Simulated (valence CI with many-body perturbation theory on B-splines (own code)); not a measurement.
The numbers below are computed, except where a source is named.
## Run record, Ds36+

Level of theory: relativistic CI+MBPT: six valence electrons over a frozen Dirac-Fock core [Xe] 4f14, a basis of 7 s, 7 p, 8 d, 6 f, 4 g, 1 h functions for each j, with the one-electron correlation potential Σ1 (screened to all orders), the two-electron term Σ2, the three-electron term Σ3, Breit, model QED; selected single and double excitations, second order for the rest, scaled by the run's own slope (own B-spline code, finite nucleus).

Command, and the settings that its task file holds:

```sh
python run_cv.py task.json out
```

```
atom Ds  Z=110  mass_number=282  rms_radius_fm=6.0522
core [Xe] 4f14
valence 5d6
avg = 1
basis = M
breit = 1
cap = 60000
capref = 1200
cscale = 1
de = 0.0
dress = 0
eps = 2e-08
extrap = 1
h = 0.27
hh = 1
l2 = 3
lcore = 6
maxit = 60
n2 = 5
natural = 1
nlev = 35
nno = [4, 4, 5, 4, 3, 1]
nroot = 26
nsp = [3, 3, 3, 2, 1, 0]
pt2 = 1
qed = 1
rpa = 1
s1 = 1
s2 = 1
s3 = 1
screen = 1
tol = 2e-05
whole = 1
```

(1) Roughly how long does this run take on one core of Intel(R) Xeon(R) Processor @ 2.30GHz, and how much memory?

Log. The first blocks belong to the next ion, which gives the ionisation energy. Fields: 2J, parity (1 odd), roots, reference size, generating configurations, candidates as configurations/state functions, variational space P, stored matrix elements, Davidson steps; e2 is the range of second-order energies in hartree. The first line gives the box (bohr), its intervals, the orbitals and the steps of their self-consistent field. Window is the range of levels sought, series limit the energy at which the first omitted orbital would enter, core excitation an estimate of the first excitation out of the core, left out the lowest levels not solved, and shifts from estimates the range by which levels moved from their first estimate, all in cm⁻¹.

```
rmax 5.1 intervals 58 orbitals 59 references ['5d6', '5d5 5f', '5d5 6s', '5d5 6p', '5d4 5f2'] scf 5 t 2.1
2J=5 par=0 roots 2 ref 10 generators 4 cand 3466/45082 P 647/5967 nnz 8.9e+06 it 5
2J=5 par=0 roots 2 ref 10 generators 12 cand 14846/476109 P 1908/24748 nnz 1.1e+08 it 6
   second order: generators 20 cand 21283/794041 e2 -0.00021 -0.00012
reference levels 524, estimated 34, window 1004020 1/cm; series limit 5489494, core excitation 1255025
2J=8 par=0 roots 7 ref 19 generators 13 cand 17650/1566936 P 638/11989 nnz 3e+07 it 6
2J=8 par=0 roots 7 ref 19 generators 19 cand 24266/2326969 P 1530/32473 nnz 1.8e+08 it 8
   second order: generators 35 cand 35657/4551900 e2 -0.00240 -0.00169
2J=4 par=0 roots 8 ref 25 generators 13 cand 17739/1207988 P 734/11984 nnz 2.8e+07 it 7
2J=4 par=0 roots 8 ref 25 generators 20 cand 22586/1539338 P 1848/33744 nnz 2e+08 it 8
   second order: generators 37 cand 37511/3106819 e2 -0.00164 -0.00090
2J=0 par=0 roots 5 ref 9 generators 13 cand 16744/276411 P 2472/12000 nnz 2.1e+07 it 5
2J=0 par=0 roots 5 ref 9 generators 21 cand 21670/362761 P 3867/24348 nnz 5.3e+07 it 6
   second order: generators 40 cand 36693/670795 e2 -0.00027 -0.00012
2J=6 par=0 roots 6 ref 23 generators 10 cand 15572/1429686 P 547/11998 nnz 3.1e+07 it 7
2J=6 par=0 roots 6 ref 23 generators 16 cand 21467/1874655 P 1286/31793 nnz 1.9e+08 it 8
   second order: generators 28 cand 33927/3618191 e2 -0.00195 -0.00142
2J=2 par=0 roots 4 ref 15 generators 10 cand 15459/769860 P 855/11991 nnz 2.8e+07 it 7
2J=2 par=0 roots 4 ref 15 generators 16 cand 22728/1131940 P 2279/34191 nnz 1.9e+08 it 8
   second order: generators 30 cand 36300/2142349 e2 -0.00052 -0.00037
2J=10 par=0 roots 2 ref 10 generators 6 cand 14759/1465486 P 558/11880 nnz 3.3e+07 it 5
2J=10 par=0 roots 2 ref 10 generators 10 cand 18302/1735353 P 1210/30493 nnz 1.9e+08 it 5
   second order: generators 18 cand 28123/3222351 e2 -0.00127 -0.00125
left out: unestimated 1544384, estimated none, shifts from estimates -515 to 59
operators 5.3
```

The Davidson iterations converged.

The last digits are not significant, and no measured levels were compared; by estimate large intervals hold to a few tenths of a per cent, small ones and those within an open d or f shell to about a per cent. Not all symmetries were solved, so the list stops early. Among the levels kept, up to 450 cm⁻¹ of a level comes from second order outside the variational space, and about a tenth of that is noise between levels of different J, which matters for small intervals. Only levels of the ground parity were solved; by the run's estimate the other parity begins above the list, which can be wrong where configurations are misplaced.

```yaml
Valence_energy: -304.6122 hartree
Ionisation_energy: "1251.3 eV (NIST: 1250 ± 5 eV (theoretical))"
Reference_configurations_for_the_orbitals: 5d6, 5d5 5f, 5d5 6s, 5d5 6p, 5d4 5f2
Radial_orbitals: 59
Box_radius: 5.093 bohr
Largest_variational_space: 34191
Lowest_levels: (5d3/2^4 5d5/2^2) J=4 0.000, (5d3/2^4 5d5/2^2) J=2 2.267, (5d3/2^4 5d5/2^2) J=0 8.140, (5d3/2^3 5d5/2^3) J=3 32.120, (5d3/2^3 5d5/2^3) J=4 32.476, (5d3/2^3 5d5/2^3) J=1 33.594, (5d3/2^3 5d5/2^3) J=5 35.153 eV
```

Levels are named by their leading jj configuration (3d3/2^4 stands for four electrons in 3d with j = 3/2), which in mixed levels can hold well under half, so a name can repeat and another be missing.

Answers

(1) 43 min on 1 thread of Intel(R) Xeon(R) Processor @ 2.30GHz (shared host), peak memory 2.1 GiB.
